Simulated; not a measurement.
Reactions of C$_{2}$H$_{7}$GeN (`C=[N][GeH2][CH3]`).

Isolated molecules relaxed with PBE0-D4/def2-TZVP; ΔE leaves out vibrations. CBS: MP2 limit from def2 TZ/QZ plus the TZ coupled-cluster correction, frozen cores. This one scheme is used for every species. DFT in def2-TZVPP. Elements past krypton have def2 core potentials. For Ge, Te outer-core shells are correlated without core-valence functions, which leaves a few kJ/mol of doubt a bond. Scalar relativity is left out up to krypton. Each species was taken in one conformer, which may not be the lowest.

| reaction | ωB97M-V (kJ/mol) |
| --- | --- |
| `C=[N][GeH2][CH3]` + H₂Te → `[CH3][GeH2][TeH]` + `C=N` | -65 |
| `C=[N][GeH2][CH3]` + `SBCl` → `CSBCl` + `C=[N][GeH3]` | 42 |
| `C=[N][GeH2][CH3]` + `S[CH2][GeH3]` → `[CH3][GeH2][CH2]S` + `C=[N][GeH3]` | 2 |
| `C=[N][GeH2][CH3]` + H₂ → `[CH3][GeH3]` + `C=N` | -18 |
| `C=[N][GeH2][CH3]` + `[OH][AlH][Cl]` → `C[O][AlH][Cl]` + `C=[N][GeH3]` | 92 |
| `C=[N][GeH2][CH3]` + H–F → `[CH3][GeH2][F]` + `C=N` | -65 |
| `C=[N][GeH2][CH3]` + `O=CO` → `[CH3][GeH2][O]C=O` + `C=N` | -42 |

**Question.** Give the CCSD(T)/CBS values in the same order. (Estimate.)

**Answer.** The calculation gave: -68, 44, 3, -15, 98, -56, -41 kJ/mol.

Largest T1 diagnostic: 0.016, for `O=CO`.

Wall-clock times of runs on species here (2 to 12 atoms): PBE0-D4/def2-TZVPP single point (17 runs), 0.05 to 4.4 s each; PBE0-D4/def2-TZVP vibrational analysis (15 runs), 0.15 s to 3.5 min each. They ran on 2 to 4 threads of various AMD EPYC, Arm Neoverse and Intel Xeon processors (where recorded). Some hosts were shared, and the program was a development build.
